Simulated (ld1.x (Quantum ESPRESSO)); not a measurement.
**Building the ultrasoft potential for Th (PBE, fully relativistic).**

ld1.x (Quantum ESPRESSO) 7.5 was run on this input:

```
&input
   title='Th', zed=90., rel=2, dft='PBE', iswitch=3,
   config='[Rn] 5f0 6d1 7s0 7p0', rel_dist='average',
   nld=7, rlderiv=4.20, eminld=-7.0, emaxld=5.0, deld=0.02
 /
 &inputp
   pseudotype=3, tm=.true., lloc=-1, rcloc=3.10,
   nlcc=.true., new_core_ps=.true., rcore=1.70,
   file_pseudopw='Th.UPF', file_wfcaegen='ae.wfc', file_wfcncgen='nc.wfc', file_beta='beta', file_chi='chi', file_wfcusgen='us.wfc'
 /
8
6S  1  0   2.00   0.00  1.90  2.40  0.0
7S  2  0   0.00   0.00  1.90  2.40  0.0
6P  2  1   6.00   0.00  2.40  3.30  0.0
7P  3  1   0.00   0.00  2.40  3.30  0.0
6D  3  2   1.00   0.00  2.75  3.85  0.0
6D  3  2   0.00  -1.05  2.75  3.85  0.0
5F  4  3   0.00   0.00  1.90  2.00  0.0
5F  4  3   0.00  -0.40  1.90  2.00  0.0
 &test
   configts(1)='5f0 6s2 6p6 6d1 7s0 7p0'
 /
```

Command:

```bash
ld1.x < Th.in > Th.out
```

Output (shortened: banner, matrices, multipoles, cross overlaps and the repeated all-electron block are left out):

```
Program LD1 v.7.5
     --------------------------- All-electron run ----------------------------

     Th
     dirac relativistic calculation

     atomic number is 90.00
     dft =PBE   lsd =0 sic =0 latt =0  beta=0.20 tr2=1.0E-14
     Exchange-correlation= PBE
                           (   1   4   3   4   0   0   0)
     mesh =1289 r(mesh) =  99.50325 a.u. xmin = -7.00 dx = 0.01250
     1 Ry =  13.60569312 eV, c = 137.03599908

     n l j   nl                  e(Ry)          e(Ha)          e(eV)
     Spin orbit split results
     1 0 0.5 1S 1( 2.00)     -8073.0660     -4036.5330   -109839.6579
     2 0 0.5 2S 1( 2.00)     -1496.6605      -748.3303    -20363.1040
     2 1 0.5 2P 1( 2.00)     -1441.8458      -720.9229    -19617.3112
     2 1 1.5 2P 1( 4.00)     -1189.3860      -594.6930    -16182.4203
     3 0 0.5 3S 1( 2.00)      -376.2568      -188.1284     -5119.2341
     3 1 0.5 3P 1( 2.00)      -351.4429      -175.7214     -4781.6236
     3 1 1.5 3P 1( 4.00)      -293.6163      -146.8081     -3994.8529
     4 0 0.5 4S 1( 2.00)       -95.8245       -47.9122     -1303.7586
     4 1 0.5 4P 1( 2.00)       -84.7379       -42.3690     -1152.9182
     4 1 1.5 4P 1( 4.00)       -69.8347       -34.9174      -950.1499
     3 2 1.5 3D 1( 4.00)      -254.1580      -127.0790     -3457.9964
     3 2 2.5 3D 1( 6.00)      -242.2998      -121.1499     -3296.6563
     5 0 0.5 5S 1( 2.00)       -22.3814       -11.1907      -304.5138
     5 1 0.5 5P 1( 2.00)       -18.1668        -9.0834      -247.1720
     5 1 1.5 5P 1( 4.00)       -14.7522        -7.3761      -200.7134
     4 2 1.5 4D 1( 4.00)       -52.1280       -26.0640      -709.2382
     4 2 2.5 4D 1( 6.00)       -49.3733       -24.6867      -671.7582
     6 0 0.5 6S 1( 2.00)        -4.9878        -2.4939       -67.8631
     5 2 1.5 5D 1( 4.00)        -8.5990        -4.2995      -116.9952
     5 2 2.5 5D 1( 6.00)        -8.0961        -4.0481      -110.1536
     4 3 2.5 4F 1( 6.00)       -26.1513       -13.0757      -355.8067
     4 3 3.5 4F 1( 8.00)       -25.4490       -12.7245      -346.2518
     6 1 0.5 6P 1( 2.00)        -3.7616        -1.8808       -51.1797
     6 1 1.5 6P 1( 4.00)        -3.1642        -1.5821       -43.0513
     5 3 2.5 5F 1( 0.00)        -1.9173        -0.9587       -26.0862
     5 3 3.5 5F 1( 0.00)        -1.8657        -0.9329       -25.3846
     6 2 1.5 6D 1( 0.40)        -1.7113        -0.8557       -23.2836
     6 2 2.5 6D 1( 0.60)        -1.6529        -0.8265       -22.4892
     7 0 0.5 7S 1( 0.00)        -1.6039        -0.8020       -21.8227
     7 1 0.5 7P 1( 0.00)        -1.2800        -0.6400       -17.4158
     7 1 1.5 7P 1( 0.00)        -1.1589        -0.5794       -15.7675
     Averaged results
     1 0     1S 1( 2.00)     -8073.0660     -4036.5330   -109839.6579
     2 0     2S 1( 2.00)     -1496.6605      -748.3303    -20363.1040
     2 1     2P 1( 6.00)     -1273.5392      -636.7696    -17327.3839
     3 0     3S 1( 2.00)      -376.2568      -188.1284     -5119.2341
     3 1     3P 1( 6.00)      -312.8918      -156.4459     -4257.1098
     4 0     4S 1( 2.00)       -95.8245       -47.9122     -1303.7586
     4 1     4P 1( 6.00)       -74.8025       -37.4012     -1017.7393
     3 2     3D 1(10.00)      -247.0431      -123.5215     -3361.1923
     5 0     5S 1( 2.00)       -22.3814       -11.1907      -304.5138
     5 1     5P 1( 6.00)       -15.8904        -7.9452      -216.1996
     4 2     4D 1(10.00)       -50.4752       -25.2376      -686.7502
     6 0     6S 1( 2.00)        -4.9878        -2.4939       -67.8631
     5 2     5D 1(10.00)        -8.2973        -4.1486      -112.8903
     4 3     4F 1(14.00)       -25.7500       -12.8750      -350.3468
     6 1     6P 1( 6.00)        -3.3634        -1.6817       -45.7608
     5 3     5F 1( 0.00)        -1.8878        -0.9439       -25.6853
     6 2     6D 1( 1.00)        -1.6763        -0.8381       -22.8070
     7 0     7S 1( 0.00)        -1.6039        -0.8020       -21.8227
     7 1     7P 1( 0.00)        -1.1993        -0.5996       -16.3170

     final scf error:  3.4E-16 reached in  26 iterations

     Etot =  -53070.282299 Ry,  -26535.141150 Ha, -722057.974917 eV

     Ekin =   64375.982425 Ry,   32187.991212 Ha,  875879.861362 eV
     Encl = -136240.698822 Ry,  -68120.349411 Ha,-1853649.139034 eV
     Eh   =   19712.277247 Ry,    9856.138623 Ha,  268199.194978 eV
     Exc  =    -917.843149 Ry,    -458.921575 Ha,  -12487.892223 eV

     normalization and overlap integrals

     s(1S/1S) =  1.000000  <r> =   0.0141  <r2> =    0.0003  r(max) =   0.0084
     s(2S/2S) =  1.000000  <r> =   0.0584  <r2> =    0.0041  r(max) =   0.0498
     s(2P/2P) =  1.000000  <r> =   0.0475  <r2> =    0.0028  r(max) =   0.0364
     s(2P/2P) =  1.000000  <r> =   0.0574  <r2> =    0.0040  r(max) =   0.0445
     s(3S/3S) =  1.000000  <r> =   0.1520  <r2> =    0.0266  r(max) =   0.1405
     s(3P/3P) =  1.000000  <r> =   0.1430  <r2> =    0.0240  r(max) =   0.1320
     s(3P/3P) =  1.000000  <r> =   0.1610  <r2> =    0.0301  r(max) =   0.1477
     s(4S/4S) =  1.000000  <r> =   0.3314  <r2> =    0.1241  r(max) =   0.3167
     s(4P/4P) =  1.000000  <r> =   0.3303  <r2> =    0.1243  r(max) =   0.3128
     s(4P/4P) =  1.000000  <r> =   0.3663  <r2> =    0.1525  r(max) =   0.3457
     s(3D/3D) =  1.000000  <r> =   0.1390  <r2> =    0.0227  r(max) =   0.1151
     s(3D/3D) =  1.000000  <r> =   0.1443  <r2> =    0.0243  r(max) =   0.1195
     s(5S/5S) =  1.000000  <r> =   0.6979  <r2> =    0.5445  r(max) =   0.6621
     s(5P/5P) =  1.000000  <r> =   0.7287  <r2> =    0.5962  r(max) =   0.6789
     s(5P/5P) =  1.000000  <r> =   0.8076  <r2> =    0.7318  r(max) =   0.7503
     s(4D/4D) =  1.000000  <r> =   0.3643  <r2> =    0.1530  r(max) =   0.3329
     s(4D/4D) =  1.000000  <r> =   0.3752  <r2> =    0.1621  r(max) =   0.3457
     s(6S/6S) =  1.000000  <r> =   1.5288  <r2> =    2.6045  r(max) =   1.4193
     s(5D/5D) =  1.000000  <r> =   0.9130  <r2> =    0.9468  r(max) =   0.8189
     s(5D/5D) =  1.000000  <r> =   0.9413  <r2> =    1.0063  r(max) =   0.8502
     s(4F/4F) =  1.000000  <r> =   0.3676  <r2> =    0.1589  r(max) =   0.2938
     s(4F/4F) =  1.000000  <r> =   0.3731  <r2> =    0.1635  r(max) =   0.2975
     s(6P/6P) =  1.000000  <r> =   1.6969  <r2> =    3.2205  r(max) =   1.5491
     s(6P/6P) =  1.000000  <r> =   1.8968  <r2> =    4.0209  r(max) =   1.7120
     s(5F/5F) =  1.000000  <r> =   1.4892  <r2> =    2.6676  r(max) =   1.1334
     s(5F/5F) =  1.000000  <r> =   1.5203  <r2> =    2.7817  r(max) =   1.1476
     s(6D/6D) =  1.000000  <r> =   2.5393  <r2> =    7.2776  r(max) =   2.2260
     s(6D/6D) =  1.000000  <r> =   2.6174  <r2> =    7.7281  r(max) =   2.2823
     s(7S/7S) =  1.000000  <r> =   3.3542  <r2> =   12.4696  r(max) =   3.1588
     s(7P/7P) =  1.000000  <r> =   3.8292  <r2> =   16.2567  r(max) =   3.5794
     s(7P/7P) =  1.000000  <r> =   4.1720  <r2> =   19.2791  r(max) =   3.9558

     ------------------------ End of All-electron run ------------------------

     --------------------- Generating US pseudopotential ---------------------

      Generating local potential from pseudized AE potential:
      Matching radius rcloc =   3.1000

      Local pseudo, rcloc= 3.081 Estimated cut-off energy=     2.41 Ry

      Computing core charge for nlcc:

       r > 1.71 : true rho core
      Core charge pseudized with two Bessel functions
      Integrated core pseudo-charge :   9.30

     Fully relativistic calculation: |psi|^2

     Wfc 6S LC norm =  0.99972943 SC norm =  0.00027057 missing  0.00000000

     Wfc 7S LC norm =  0.99993528 SC norm =  0.00006380 missing  0.00000092

     Wfc 6P LC norm =  0.99978081 SC norm =  0.00021919 missing  0.00000000

     Wfc 6P LC norm =  0.99982290 SC norm =  0.00017708 missing  0.00000002

     Wfc 7P LC norm =  0.99994919 SC norm =  0.00005043 missing  0.00000038

     Wfc 7P LC norm =  0.99995588 SC norm =  0.00004155 missing  0.00000257

     Wfc 6D LC norm =  0.99990101 SC norm =  0.00009893 missing  0.00000005

     Wfc 6D LC norm =  0.99990639 SC norm =  0.00009308 missing  0.00000053

     Wfc 5F LC norm =  0.99973339 SC norm =  0.00026660 missing  0.00000000

     Wfc 5F LC norm =  0.99974344 SC norm =  0.00025652 missing  0.00000004

      Wfc   6S  rcut= 1.916  Using Troullier-Martins method
      Wfc-us  6S rcutus= 2.399  Estimated cut-off energy=     9.72 Ry

      Wfc   7S  rcut= 1.916  Using Troullier-Martins method
      Wfc-us  7S rcutus= 2.399  Estimated cut-off energy=    19.59 Ry

      Wfc   6P  rcut= 2.399  Using Troullier-Martins method
      Wfc-us  6P rcutus= 3.321  Estimated cut-off energy=     8.25 Ry

      Wfc   6P  rcut= 2.399  Using Troullier-Martins method
      Wfc-us  6P rcutus= 3.321  Estimated cut-off energy=     8.07 Ry

      Wfc   7P  rcut= 2.399  Using Troullier-Martins method
      Wfc-us  7P rcutus= 3.321  Estimated cut-off energy=     6.56 Ry

      Wfc   7P  rcut= 2.399  Using Troullier-Martins method
      Wfc-us  7P rcutus= 3.321  Estimated cut-off energy=    15.19 Ry

      Wfc   6D  rcut= 2.719  Using Troullier-Martins method
      Wfc-us  6D rcutus= 3.858  Estimated cut-off energy=     8.19 Ry

      Wfc   6D  rcut= 2.719  Using Troullier-Martins method
      Wfc-us  6D rcutus= 3.858  Estimated cut-off energy=     8.15 Ry

      Wfc   6D  rcut= 2.719  Using Troullier-Martins method
      Wfc-us  6D rcutus= 3.858  Estimated cut-off energy=    13.98 Ry

      Wfc   6D  rcut= 2.719  Using Troullier-Martins method
      Wfc-us  6D rcutus= 3.858  Estimated cut-off energy=    13.69 Ry

      Wfc   5F  rcut= 1.916  Using Troullier-Martins method
      Wfc-us  5F rcutus= 2.014  Estimated cut-off energy=    39.22 Ry

      Wfc   5F  rcut= 1.916  Using Troullier-Martins method
      Wfc-us  5F rcutus= 2.014  Estimated cut-off energy=    39.15 Ry

      Wfc   5F  rcut= 1.916  Using Troullier-Martins method
      Wfc-us  5F rcutus= 2.014  Estimated cut-off energy=    62.50 Ry

      Wfc   5F  rcut= 1.916  Using Troullier-Martins method
      Wfc-us  5F rcutus= 2.014  Estimated cut-off energy=    61.30 Ry

     ------------------- End of pseudopotential generation -------------------

     Computing logarithmic derivative in   4.18480
     Computing logarithmic derivative in   4.18480
     Computing the partial wave expansion
     R is outside the sphere for l=    0 j= 0.50
     R is outside the sphere for l=    0 j= 0.50
     R is outside the sphere for l=    1 j= 0.50
     R is outside the sphere for l=    1 j= 0.50
     R is outside the sphere for l=    1 j= 1.50
     R is outside the sphere for l=    1 j= 1.50
     R is outside the sphere for l=    2 j= 1.50
     R is outside the sphere for l=    2 j= 1.50
     R is outside the sphere for l=    2 j= 2.50
     R is outside the sphere for l=    2 j= 2.50
     R is outside the sphere for l=    3 j= 2.50
     R is outside the sphere for l=    3 j= 2.50
     R is outside the sphere for l=    3 j= 3.50
     R is outside the sphere for l=    3 j= 3.50

     ---------------------- Testing the pseudopotential ----------------------

     Th
     dirac relativistic calculation

     atomic number is 90.00   valence charge is 12.00
     dft =PBE   lsd =0 sic =0 latt =0  beta=0.20 tr2=1.0E-14
     mesh =1289 r(mesh) =  99.50325 xmin = -7.00 dx = 0.01250

     n l  j  nl             e AE (Ry)       e PS (Ry)    De AE-PS (Ry)
     4 3 2.5 5F   1( 0.00)       -1.91730       -1.91730       -0.00000
     4 3 3.5 5F   1( 0.00)       -1.86573       -1.86573        0.00000
     1 0 0.5 6S   1( 2.00)       -4.98785       -4.98785       -0.00000
     2 1 0.5 6P   1( 2.00)       -3.76164       -3.76164       -0.00000
     2 1 1.5 6P   1( 4.00)       -3.16421       -3.16421       -0.00000
     3 2 1.5 6D   1( 0.40)       -1.71131       -1.71131       -0.00000
     3 2 2.5 6D   1( 0.60)       -1.65292       -1.65293        0.00000
     2 0 0.5 7S   1( 0.00)       -1.60394       -1.43162       -0.17231  !
     3 1 0.5 7P   1( 0.00)       -1.28004       -1.14759       -0.13245  !
     3 1 1.5 7P   1( 0.00)       -1.15889       -1.06542       -0.09347  !

     eps = 6.7E-17  iter =  3

     Etot =  -53070.282299 Ry,  -26535.141150 Ha, -722057.974917 eV
     Etotps =   -84.247075 Ry,     -42.123537 Ha,   -1146.239846 eV

     Ekin =      12.645806 Ry,       6.322903 Ha,     172.054949 eV
     Encl =    -110.387912 Ry,     -55.193956 Ha,   -1501.904060 eV
     Ehrt =      39.389077 Ry,      19.694538 Ha,     535.915691 eV
     Ecxc =     -24.326513 Ry,     -12.163257 Ha,    -330.979077 eV
     (Ecc =     -14.651173 Ry,      -7.325586 Ha,    -199.339357 eV)
     Epseu=      -1.567531 Ry,      -0.783766 Ha,     -21.327349 eV

     ---------------------- End of pseudopotential test ----------------------
```

A Bessel basis up to 400 Ry misses an occupied level by 0.84 Ry, so cutoffs and ghosts were not judged. Its overlap operator is not positive definite in a basis up to 400 Ry (lowest eigenvalue p3/2 -0.14, d3/2 -2.64, d5/2 -1.33), so the file is unfit for use: the generalised eigenproblem breaks down once the basis is large enough, and its test numbers describe a broken file.

Generation and configuration tests took about 5.1 s on one core of a shared server CPU.
